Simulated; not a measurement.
Species: the holmium ion Ho+. Configuration: [Xe] 4f11 6s1.

All-electron calculation, scalar-relativistic Kohn-Sham, B86b exchange with PBE correlation, spin-polarised, spherical densities, point nucleus; open shells are filled with parallel spins first (spin-orbit coupling, left out, can overturn this in heavy ions). Program: a radial shooting solver on a logarithmic mesh with Libxc functionals.

Energy parts (hartree):
| part | energy |
|---|---|
| total | -12617.2492 |
| kinetic | 13647.1608 |
| electron-nucleus | -30905.9977 |
| Hartree | 4912.8402 |
| exchange-correlation | -271.2524 |

Orbitals (lengths in bohr, moments of r in powers of bohr; r(90%) holds 90 % of the orbital's charge):
orbital  occ.  eigenvalue (hartree)      <r>  r(90%)
1s up       1             -2040.045  0.02073  0.0376
1s down     1             -2040.044  0.02073  0.0376
2s up       1             -341.4166  0.08808   0.136
2s down     1             -341.4154  0.08808   0.136
2p up       3             -302.4593  0.07806   0.127
2p down     3             -302.4584  0.07806   0.127
3s up       1             -76.45501   0.2299   0.337
3s down     1             -76.41047   0.2298   0.337
3p up       3             -64.55231   0.2289   0.342
3p down     3             -64.50787   0.2288   0.342
3d up       5             -49.45678   0.2079   0.323
3d down     5             -49.42286   0.2078   0.323
4s up       1             -15.33201   0.5188   0.745
4s down     1             -15.23510   0.5188   0.745
4p up       3             -11.41581   0.5501   0.800
4p down     3             -11.32012   0.5502   0.800
4d up       5              -6.12852   0.5963   0.897
4d down     5              -6.03413   0.5968   0.898
4f up       7              -0.39043   0.8399    1.47
4f down     4              -0.30726   0.8643    1.53
5s up       1              -2.11411    1.273    1.84
5s down     1              -2.06470    1.281    1.85
5p up       3              -1.20806    1.514    2.24
5p down     3              -1.16950    1.523    2.25
5d up       0              -0.26206    2.783    4.50
5d down     0              -0.22924    2.735    4.39
6s up       1              -0.34380    3.634    5.28
6s down     0              -0.30438    3.612    5.25
6p up       0              -0.21166    4.700    6.86
6p down     0              -0.17035    4.773    7.06

The highest occupied level is 4f down at -8.361 eV. The density falls to 0.001 e/bohr^3 at r = 4.39 bohr. Summed over all electrons, <r^2> = 53.13 bohr^2, which gives a Langevin (diamagnetic) susceptibility term of -42.1 x 10^-6 cm^3/mol. For comparison, the ionisation energy in NIST's Atomic Spectra Database is 11.78 eV (semi-empirical). In exact Kohn-Sham theory the highest level is minus the ionisation energy, but local and semilocal functionals leave it too shallow, through self-interaction and a potential that decays too fast; potentials with the right tail come closer.

Run on one thread of a shared host, so times are rough (Arm Neoverse N1): 0.45 s of CPU time, 0.45 s wall, 15 iterations on 2686 mesh points.
